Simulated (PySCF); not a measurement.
C₇H₁₄SSi.
Structure used (PBE0-D3(BJ)/def2-SVP), in Å, numbered top down from 1:
```xyz
23
C7H14SSi angstrom
Si     3.5440    0.7638   -0.7750
S      2.6993   -1.0630   -0.0511
C      1.0154   -0.4600    0.3176
C      0.0559   -1.5691    0.7890
C     -0.9304   -1.2060   -0.3424
C     -2.1698   -0.4065    0.0629
C     -1.6675    1.0249    0.2713
C     -0.6161    1.1973   -0.8284
C      0.0884   -0.1550   -0.8832
H      4.9729    0.4768   -1.0877
H      2.8469    1.2492   -2.0062
H      3.4480    1.8400    0.2602
H      1.0964    0.3802    1.0258
H     -0.3236   -1.4476    1.8153
H      0.4813   -2.5785    0.6948
H     -1.1710   -2.0441   -1.0112
H     -2.6783   -0.8248    0.9462
H     -2.8975   -0.4209   -0.7657
H     -1.1975    1.1250    1.2652
H     -2.4705    1.7761    0.2263
H     -1.1122    1.3924   -1.7940
H      0.0787    2.0330   -0.6450
H      0.5511   -0.3777   -1.8548
```

Level: PBE0/pcSseg-1 in PySCF, non-relativistic, on one gas-phase PBE0-D3(BJ)/def2-SVP geometry that isn't relaxed in the solvent. The solvent is an IEF-PCM continuum (cavity from Bondi-type radii × 1.2). The model holds no explicit solvent molecules, cavitation or dispersion.

Gas phase at PBE0/pcSseg-1: HOMO -6.78 eV, LUMO 0.33 eV, dipole 1.92 D.

Q: What does the continuum do to the energy, the frontier levels and the dipole at PBE0/pcSseg-1 in chloroform?

A: 
```tsv
solvent	ε	E(solvent) − E(gas) (kcal/mol)	polarisation term (kcal/mol)	distortion of the solute (kcal/mol)	HOMO (eV)	LUMO (eV)	dipole (D)
chloroform	4.711	-1.78	-1.98	0.20	-6.85	0.36	2.36
```

The first energy column is the sum of the next two and covers electrostatics alone.

Q: Which radius a makes the point-dipole formula ΔE = −[(ε − 1)/(2ε + 1)]·μ²/a³ give the value in chloroform, with the gas-phase dipole?

A: μ = 0.754 au and |ΔE| = 0.00283 Eh give a = 2.19 Å; the farthest nucleus lies 4.92 Å from the centroid of the nuclei, so such a sphere wouldn't even hold the nuclei. The formula assumes a rigid point dipole at the centre of a sphere.

Q: Give the dipole vector in the frame of the coordinates (D, pointing from negative to positive charge), gas and chloroform.

A: Gas (-1.63, 1.00, -0.12), solvent (-1.94, 1.34, -0.13). Its length changes by +23 % and its direction by 3°.

Q: Which Mulliken charges (PBE0/pcSseg-1) respond most in chloroform (means over atoms taken as equivalent)?

A: 
| atoms | environment | gas (e) | solvent (e) | change |
| --- | --- | --- | --- | --- |
| S2 | sulfur bonded to C and Si | -0.196 | -0.241 | -0.045 |
| H13 | methine hydrogen | +0.152 | +0.163 | +0.011 |
| Si1 | SiH3 silicon | +0.443 | +0.451 | +0.008 |
| C3 | sp3 carbon bound to sulfur | -0.387 | -0.380 | +0.007 |
| H14 | methylene hydrogen | +0.121 | +0.128 | +0.007 |
| C7 | ring CH2 carbon | -0.254 | -0.259 | -0.005 |
| C4 | four-membered-ring carbon | -0.029 | -0.034 | -0.005 |
| C9 | sp3 carbon at a ring junction | -0.206 | -0.210 | -0.004 |
| H19 | methylene hydrogen | +0.119 | +0.124 | +0.005 |
| H21 | methylene hydrogen | +0.123 | +0.127 | +0.004 |
| H22 | methylene hydrogen | +0.130 | +0.133 | +0.003 |
| H18 | methylene hydrogen | +0.122 | +0.125 | +0.003 |

On an Arm Neoverse V2 with one thread (shared host), this took 49 s wall and 1.4 GiB of memory at its peak. This is the whole shielding run at PBE0/pcSseg-1 in chloroform, SCF included.
